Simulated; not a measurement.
The gradient vanishes at this geometry of [YF2]+ (point group D∞h).

```xyz
3

Y      0.0000     0.0000     0.0000
F      0.0000     0.0000     1.9718
F      0.0000     0.0000    -1.9718
```
Charge +1, spin multiplicity 1.

Problem. Is this stationary point a minimum or a saddle point for PBE-D3(BJ)/def2-TZVP with def2 ECPs, restricted as run? Give the evidence from the Hessian.

Solution. Saddle of order 2, 159i, 159i cm⁻¹. Vibrational wavenumbers (cm⁻¹): 159i, 159i, 614, 634. The lowest imaginary mode moves mainly F2, F3. Stepping along it and relaxing lowers the energy by 15.8 kcal/mol: the bonds are kept, in a shape that is bent, 110° (that point against this one: F–Y 1.92 against 1.97 Å; sorted bond angles differing by up to 70°), and the point group is then C2v (minimum). The finite-difference Hessian keeps the D3 coordination weights fixed.
